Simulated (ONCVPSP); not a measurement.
**nickel: what ONCVPSP 4.0.1 does with a changed input**

Command:

```bash
oncvpsp.x < Ni.dat > Ni.out
```

Input:

```
# ATOM AND REFERENCE CONFIGURATION
# atsym  z   nc   nv     iexc    psfile
  Ni 28.00    4    2        3      upf
#
#   n    l    f
    1    0    2.00
    2    0    2.00
    2    1    6.00
    3    0    2.00
    3    1    6.00
    3    2    9.50
#
# PSEUDOPOTENTIAL AND OPTIMIZATION
# lmax
    3
#
#   l,   rc,      ep,       ncon, nbas, qcut
    0    1.45    0.24    4    9    3.80
    1    0.95    0.00    4    8   14.90
    2    1.50    0.00    3    8    8.40
    3    1.15    0.15    4    8    9.30
#
# LOCAL POTENTIAL
# lloc, lpopt,  rc(5),   dvloc0
    4    5    0.65    3.00
#
# VANDERBILT-KLEINMAN-BYLANDER PROJECTORs
# l, nproj, debl
    0    1    3.00
    1    1    1.30
    2    2    2.00
    3    2    2.20
#
# MODEL CORE CHARGE
# icmod, fcfact, rcfact
    3    4.75    1.65
#
# LOG DERIVATIVE ANALYSIS
# epsh1, epsh2, depsh
   -5.00    5.00    0.04
#
# OUTPUT GRID
# rlmax, drl
    6.00    0.01
#
# TEST CONFIGURATIONS
# ncnf
    4
# nvcnf
#   n    l    f
    3
    3    1    6.00
    3    2    8.00
    4    0    2.00
#
    3
    3    1    6.00
    3    2    8.00
    4    0    1.00
#
    2
    3    1    6.00
    3    2    7.00
#
    2
    3    1    6.00
    3    2    9.00
#
```

This is an input that runs to its end, with one change: occupation of the last valence shell set to 9.50. The unchanged file is no sound one. Note: ghosts flagged at negative energy: s at -349.8 eV; no localised positive-energy state flagged. A true bound ghost makes a file unfit for plane-wave use.

Problem. How does the run end?

Solution. The program stops during the generation: "optimize: ERROR ps0norm > uunorm, code will stop".

```
Reference configufation results
  iterations    37
  all-electron total energy (Ha)   -1.51800070D+03

Begin loop to  construct optimized pseudo wave functions
and semi-local pseudopoentials for all angular momenta

   Wellstate for l =  0  n =  5
     eigenvalue =   0.2400
     asymptotic potential =   0.7400
     half-point radius =  6.3746

Calculating optimized projector #   1

 for l=   0

    Fraction of norm inside rc  0.044033
    Optimizing pswf for qcut=   3.81 a_B^-1,  ecut=   7.25 Ha

optimize: ERROR ps0norm > uunorm, code will stop
```

Timing: of two timed runs behind this (1 unconverged or failed), the shorter lasted 0.32 s of wall time and the longer 2.8 s, on one thread (processor not recorded).
